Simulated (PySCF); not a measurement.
F$_{2}$Sb, charge +1, singlet, at a GFN2-xTB geometry (core potentials on Sb); HF/def2-SVP, IEF-PCM(water) in PySCF.

This input is right and runs as meant.

PySCF was given this input:
```python
from pyscf import gto, scf, solvent

mol = gto.Mole()
mol.atom = '''
    Sb    0.27132303    0.18031783    0.15614355
    F    -0.93076724    0.46793040   -1.29124916
    F    -0.60672993   -1.48973142    0.40643573
'''
mol.basis = 'def2-svp'
mol.ecp = {'Sb': 'def2-svp'}
mol.charge = 1
mol.verbose = 3
mol.build()

mf = scf.RHF(mol)
mf = mf.PCM()
mf.with_solvent.method = 'IEF-PCM'
mf.with_solvent.eps = 78.3553
mf.kernel()
```

It converges to -437.80930 Eh.

Edit:
```diff
 mf = mf.PCM()
-mf.with_solvent.method = 'IEF-PCM'
+mf.with_solvent.method = 'IEFPCM-SMD'
 mf.with_solvent.eps = 78.3553
```

**Question.** What does the program do after this edit?

**Answer.** The model's name is misspelt. The run stops with an error: `RuntimeError: Unknown implicit solvent model: IEFPCM-SMD`.

Edit:
```diff
 mf = scf.RHF(mol)
-mf = mf.PCM()
-mf.with_solvent.method = 'IEF-PCM'
-mf.with_solvent.eps = 78.3553
+mf.PCM()
 mf.kernel()
```

**Question.** What happens when this is run?

**Answer.** mf.PCM() returns a new object, which wasn't kept. The run ends without an error, but with the wrong result: -437.67596 Eh against -437.80930 Eh for the correct input (83.7 kcal/mol).

Edit:
```diff
 mf.with_solvent.method = 'IEF-PCM'
-mf.with_solvent.eps = 78.3553
+mf.with_solvent.eps = 1.78
 mf.kernel()
```

**Question.** What happens when this is run?

**Answer.** The optical dielectric constant of water was typed for the static one. The run ends without an error, but with the wrong result: -437.73152 Eh against -437.80930 Eh for the correct input (48.81 kcal/mol).
